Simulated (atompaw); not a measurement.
## What the settings do to the PAW (atompaw) potential of In

Base potential:

* Element: indium (In)
* Generator: atompaw 4.2.0.5
* Type: PAW
* Functional: PBEsol
* Relativity: scalar-relativistic
* Frozen core: [Kr]
* Valence charge: 13
* Reference configuration: 4d10 5s2 5p1
* Partial waves: 5s (bound): rc 1.70 bohr; 5s channel at -0.3 Ry: rc 1.70 bohr; 5p (bound): rc 2.90 bohr; 5p channel at 2 Ry: rc 2.90 bohr; 4d (bound): rc 2.90 bohr; 4d channel at 0.9 Ry: rc 2.90 bohr
* Local potential: ultrasoft scheme with l = 3 at 0 Ry, radius 2.80 bohr
* Core correction: smooth core density matched at 1.90 bohr
* Augmentation charge: sinc compensation charge, radius 2.80 bohr; PAW radius 2.90 bohr; waves and projectors: custom polynom vanderbiltortho

Cutoffs, loose and tight: the cutoffs (Ry, on a coarse ladder) from which the occupation-weighted sum of valence levels, in a spherical-Bessel basis at the reference potential, stays within 10 and 1 mRy of its value at 400 Ry. They see the waves, projectors and local potential, not the compensation charge or the core. A dash means not determined.

A true bound ghost makes a file unfit for plane-wave use even where its test errors are small: the radial tests pick states by their node count and pass the ghost by.

| change | outcome | cutoff, loose | cutoff, tight | bound ghosts |
| --- | --- | --- | --- | --- |
| base | generated | 18 Ry | 30 Ry | s |
| wave 5p channel at 2 Ry: rc 2.90 bohr becomes 5p channel at 2 Ry: rc 2.62 bohr | generated | 18 Ry | 30 Ry | s |
| core correction smooth core density matched at 1.66 bohr | generated | 18 Ry | 30 Ry | s |
| augmentation sinc compensation charge, radius 2.80 bohr; PAW radius 2.90 bohr; waves and projectors: custom rrkj gramschmidtortho | failed: atompaw: The overlap operator has at least one negative eigenvalue! | – | – | – |
| wave 5s (bound): rc 1.70 bohr becomes 5s (bound): rc 2.62 bohr | failed: atompaw: The overlap operator has at least one negative eigenvalue! | – | – | – |
| augmentation sinc compensation charge, radius 1.64 bohr; PAW radius 2.90 bohr; waves and projectors: custom polynom vanderbiltortho | generated | 18 Ry | 30 Ry | s |
| local potential ultrasoft scheme with l = 3 at 0 Ry, radius 1.96 bohr | generated | 18 Ry | 30 Ry | s |
| wave 5s channel at -0.3 Ry: rc 1.70 bohr becomes 5s channel at -0.29 Ry: rc 1.70 bohr | generated | 18 Ry | 30 Ry | s |

Question: What comes out with this change to the base: reference 4d10 5s2 5p0?

Answer: outcome: generated; cutoff, loose: 18 Ry; cutoff, tight: 35 Ry; bound ghosts: s.

Question: What comes out with this change to the base: augmentation sinc compensation charge, radius 2.80 bohr; PAW radius 2.90 bohr; waves and projectors: modrrkj vanderbiltortho?

Answer: outcome: generated; cutoff, loose: 30 Ry; cutoff, tight: 30 Ry; bound ghosts: s.

Timing: 10 timed runs behind this (2 unconverged or failed) lasted 2.1 to 3.9 s of wall time each (median 3.7 s), on one thread (processor not recorded).
